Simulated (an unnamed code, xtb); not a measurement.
## Relative energy of two structures of C2H4FNa

Structure X: a singlet given by its coordinates. Structure Y: a singlet given by its coordinates. Both are gas-phase species (loosely bound parts included), relaxed with B3LYP-D3(BJ)/def2-SVP.

X (Å):

```xyz
8

C     0.5788    1.0424   -0.5273
C     1.3283   -0.0189   -0.2045
F    -1.9819   -1.9371   -1.5915
Na   -1.3268   -1.0108   -0.0743
H     1.8779   -0.0699    0.7412
H     1.4368   -0.8679   -0.8893
H     0.4835    1.9052    0.1402
H     0.0505    1.0949   -1.4863
```

Close contacts (Å): C1–C2 1.34, C1–Na4 2.84, C2–Na4 2.84, F3–Na4 1.89, C1–H7 1.10, C1–H8 1.10, C2–H5 1.10, C2–H6 1.10.

Y (Å):

```xyz
8

C     0.6960    0.2807   -0.5838
C    -0.7803    0.4868   -0.8015
F     0.9079    0.3264    0.9217
Na    1.8204   -1.5252    0.2105
H    -0.9619    0.5769   -1.8871
H    -1.3946   -0.3580   -0.4439
H    -1.1730    1.4083   -0.3212
H     1.2381    1.1799   -0.9265
```

Close contacts (Å): C1–C2 1.51, C1–F3 1.52, C1–Na4 2.27, F3–Na4 2.18, C1–H8 1.10, C2–H5 1.10, C2–H6 1.10, C2–H7 1.11.

Task: Estimate which is lower in electronic energy at CCSD(T)/def2-TZVP, and by roughly how much.

Result: The CCSD(T)/def2-TZVP calculation puts structure X lower, by 1.643 eV.

How the difference moves with the method:

```
                level               geometry  E(Y) − E(X) (eV)  departure from the last row (eV)  job, with rough time for the two
B3LYP-D3(BJ)/def2-SVP  B3LYP-D3(BJ)/def2-SVP              +1.383                            −0.259                optimisation, 79 s
         HF/def2-TZVP  B3LYP-D3(BJ)/def2-SVP              +1.794                            +0.152           part of the CCSD(T) run
        MP2/def2-TZVP  B3LYP-D3(BJ)/def2-SVP              +1.710                            +0.068           part of the CCSD(T) run
    CCSD(T)/def2-TZVP  B3LYP-D3(BJ)/def2-SVP              +1.643                                               single point, 2.6 min
```

The levels shown agree on the order. The largest departure from CCSD(T)/def2-TZVP is that of B3LYP-D3(BJ)/def2-SVP, 0.259 eV. Levels run at GFN2-xTB geometries aren't shown.

With harmonic frequencies from B3LYP-D3(BJ)/def2-SVP (ideal gas, rigid rotor, one conformer each, 298.15 K, 1 atm): on the last row, ΔE + ΔZPE = +1.671 eV. A mode under 50 cm⁻¹ makes harmonic enthalpies and free energies unreliable, so none is given.

The correlated steps freeze 4 core orbitals; the last core shell of Na is correlated, in a basis made for valence electrons. Codes used: unnamed code; the last row on 1 thread of Arm Neoverse V1 on a shared host.

Cost: 13 timed runs behind this (inputs of 8 atoms), on one thread of Arm Neoverse V1. The machines were shared, so the times are rough. The unnamed code was a development build.
